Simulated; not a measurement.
`[SiH3][SiH2][SiH2][SiH2][GeH3]` + CH₃OH → `CO[SiH2][GeH3]` + `[SiH3][SiH2][SiH3]`  (cleavage of the Si–Si bond)

Gas-phase electronic energies from the program, PBE0-D4/def2-TZVP geometries. CBS: MP2 limit from def2 TZ/QZ plus the TZ coupled-cluster correction, frozen cores. This one scheme is used for every species. Functionals use def2-TZVPP. For Ge outer-core shells are correlated without core-valence functions, which leaves a few kJ/mol of doubt a bond. Scalar relativity is left out up to krypton. Each species was taken in one conformer, which may not be the lowest.

`[SiH3][SiH2][SiH2][SiH2][GeH3]`:

Cartesian coordinates in Å:
```
Si 0.980 -2.423 -0.403
Si 1.935 -0.296 -0.225
Si 0.825 0.920 1.436
Si -1.473 0.796 1.031
Ge -1.922 1.368 -1.236
H 1.671 -3.244 -1.433
H 1.063 -3.127 0.905
H -0.454 -2.294 -0.778
H 1.784 0.418 -1.524
H 3.389 -0.410 0.080
H 1.148 0.351 2.775
H 1.259 2.345 1.414
H -2.230 1.705 1.937
H -1.937 -0.599 1.276
H -1.380 2.773 -1.548
H -3.431 1.350 -1.530
H -1.230 0.368 -2.178
```

CH₃OH:

Z-matrix (Å, degrees):
```
C
O 1 1.409
H 1 1.097 2 112.4
H 1 1.090 2 107.0 3 -118.5
H 1 1.097 2 112.4 3 123.0
H 2 0.959 1 108.5 3 -61.6
```

`CO[SiH2][GeH3]`:

Cartesian coordinates in Å:
```
C -1.410 -0.317 -1.381
O -0.606 0.810 -1.121
Si 0.028 1.130 0.363
Ge 1.538 -0.570 1.094
H -1.741 -0.267 -2.419
H -0.852 -1.251 -1.240
H -2.294 -0.340 -0.734
H 0.735 2.427 0.233
H -1.059 1.255 1.378
H 0.836 -1.933 1.237
H 2.113 -0.198 2.473
H 2.713 -0.745 0.116
```

`[SiH3][SiH2][SiH3]`:

Z-matrix (Å, degrees):
```
Si
Si 1 2.338
H 1 1.488 2 109.8
H 1 1.488 2 111.3 3 120.4
H 1 1.488 2 109.8 3 -119.2
Si 2 2.338 1 110.3 3 59.6
H 2 1.490 1 109.6 3 -179.6
H 2 1.490 1 109.6 3 -61.1
H 6 1.488 2 109.8 1 -59.5
H 6 1.488 2 109.8 1 59.7
H 6 1.488 2 111.3 1 -179.9
```

Is it downhill or uphill in electronic energy at CCSD(T)/CBS, and by how much? (Best estimate.)

The program gave: Downhill: ΔE = -62.5 kJ/mol.

What do these levels give: PBE-D4, revPBE-D4, B97M-V, r2SCANh-D4, CAM-B3LYP-D4, B2PLYP, r2SCAN, r2SCANh, MP2/def2-SVP, CCSD/def2-TZVPP, MP2/def2-QZVPP, MP2/CBS(def2)? (An estimate is asked.)

The calculation gave: PBE-D4 -43.4, revPBE-D4 -44.1, B97M-V -62.1, r2SCANh-D4 -60.7, CAM-B3LYP-D4 -74.3, B2PLYP -75.6, r2SCAN -63.6, r2SCANh -63.7, MP2/def2-SVP -59.8, CCSD/def2-TZVPP -68.6, MP2/def2-QZVPP -67.3, MP2/CBS(def2) -66.0 kJ/mol.

Largest T1 diagnostic among the species: 0.013.

At CCSD(T), def2-SVP lies +5.6 kJ/mol from the extrapolated value and def2-TZVPP −1.3 kJ/mol. Leaving LDA and LC-ωPBE aside and taking each functional with its dispersion term where it has one, the values spread over 32.1 kJ/mol, from B2PLYP to PBE-D4. In def2-TZVPP, CCSD(T) changes the Hartree–Fock value by +32.4 kJ/mol (the triples alone add +4.7 kJ/mol) and MP2 changes it by +28.9 kJ/mol.

Wall times of runs on species here (6 to 17 atoms): CCSD(T)/def2-SVP single point (4 runs), 0.55 to 8.5 s each on 2 to 4 threads, plus one NVIDIA H100 GPU for one of the runs; PBE-D4/def2-TZVPP single point (4 runs), 1.1 to 2.8 s each on 2 to 4 threads, plus one NVIDIA H100 GPU for one of the runs; PBE0-D4/def2-TZVPP single point (4 runs), 1.2 to 3.7 s each on 2 to 4 threads, plus one NVIDIA H100 GPU for one of the runs; B97M-V/def2-TZVPP single point (4 runs), 3 to 11 s each on 2 to 4 threads, plus one NVIDIA H100 GPU for one of the runs; CCSD(T)/def2-TZVPP single point (4 runs), 6.5 s to 3.8 min each on 2 to 4 threads, plus one NVIDIA H100 GPU for one of the runs; CCSD(T)/def2-QZVPP single point, 87 s on 2 threads. They ran on Arm Neoverse V1 or Intel Xeon 6975P-C (where recorded). Some hosts and some GPUs were shared, so the times are rough. The program was a development build.
